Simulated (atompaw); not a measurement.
## Before and after: PAW (atompaw) potential for curium

* Element: curium (Cm)
* Generator: atompaw 4.2.0.5
* Type: PAW
* Functional: PBE
* Relativity: scalar-relativistic
* Frozen core: [Xe] 4f14
* Valence charge: 28
* Reference configuration: 5d10 5f7 6s2 6p6 6d1.5 7s1.5 7p0
* Partial waves: 6s (bound); 7s (bound); 6p (bound); 7p (bound, empty); 5d (bound); 6d (bound); 5f (bound); 5f channel at -0.1 Ry
* Local potential: bessel scheme, radius 2.90 bohr
* Core correction: smooth core density matched at 2.30 bohr
* Augmentation charge: sinc compensation charge, radius 2.25 bohr; PAW radius 2.90 bohr; waves and projectors: bloechl

Change: core [Xe] 4f14 5d10, valence charge 18; reference 5f7 6s2 6p6 6d1 7s2 7p0; waves now 6s (bound); 7s (bound); 6p (bound); 7p (bound); 6d (bound); 6d channel at 0.85 Ry; 5f (bound); 5f channel at 3.5 Ry; local potential bessel scheme, radius 1.80 bohr; core correction smooth core density matched at 2.20 bohr; augmentation sinc compensation charge, radius 2.45 bohr; PAW radius 2.65 bohr; waves and projectors: bloechl.

Cutoffs: the cutoffs (Ry, on a coarse ladder) from which the occupation-weighted sum of valence levels, in a spherical-Bessel basis at the reference potential, stays within 10 and 1 mRy of its value at 400 Ry; they do not see the model core or the augmentation charge, which bear on the density cutoff.

Q: What does the change do?

A: The potential gets softer (45 Ry and 50 Ry → 40 Ry and 45 Ry); neither file shows a bound ghost. The shells moved into the core no longer need plane waves of their own. Several settings change at once here, so the effects cannot be laid on one of them.

| quantity | base | changed |
| --- | --- | --- |
| cutoff, loose | 45 Ry | 40 Ry |
| cutoff, tight | 50 Ry | 45 Ry |
| loose cutoff by channel (10 mRy a level) | s 15 Ry, p 15 Ry, d 35 Ry, f 25 Ry | s 12 Ry, p 15 Ry, d 10 Ry, f 30 Ry |
| bound ghosts | none | none |
| lowest overlap eigenvalue by channel | s 0.40, p 0.57, d 1.00, f 1.00 | s 0.39, p 0.58, d 0.02, f 1.00 |

 The cutoffs see the waves, projectors and local potential, not the compensation charge or the core.

Time and hardware: two timed runs behind this needed 23 s of wall time each, on one thread (processor not recorded).
